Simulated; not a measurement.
The numbers below are computed, except where a source is named.
Hg, configuration [Xe] 4f14 5d8 6s2 5f2 (not the ground configuration).

Code: a radial shooting solver on a logarithmic mesh with Libxc functionals. Model: scalar-relativistic Kohn-Sham, OLYP, spin-unpolarised, spherical densities, finite nucleus; Fermi nuclear charge, rms radius 5.4648 fm.

Energy parts (hartree):
total: -19623.4275
kinetic: 22014.3245
electron-nucleus: -48813.4301
Hartree: 7552.1588
exchange-correlation: -376.4807

Orbitals (lengths in bohr, moments of r in powers of bohr; <r^-3> diverges for s and p1/2):
orbital	occ.	eigenvalue (hartree)	<r^2>	<r^4>	<r^-3>
1s	2	-3055.684	0.0003810	3.997e-07	-
2s	2	-542.5500	0.005797	0.00005825	-
2p	6	-468.2000	0.004897	0.00004758	26780
3s	2	-129.4048	0.03734	0.002099	-
3p	6	-107.9097	0.03847	0.002317	6156
3d	10	-85.27150	0.03184	0.001778	760.1
4s	2	-29.07573	0.1798	0.04661	-
4p	6	-22.02216	0.2055	0.06238	1494
4d	10	-13.64646	0.2323	0.08530	162.0
4f	14	-4.34892	0.2790	0.1564	31.90
5s	2	-5.12355	0.9025	1.175	-
5p	6	-3.20856	1.192	2.118	266.0
5d	8	-1.05193	2.182	8.080	17.96
5f	2	-0.01687	128.4	28680	0.005564
6s	2	-0.73061	5.824	50.75	-

The highest occupied level is 5f at -0.459 eV. The electron density at the nucleus is 2.502e+06 e/bohr^3 (large components only).

Time and hardware: the calculation behind this needed 0.26 s of wall time on one thread (processor not recorded).
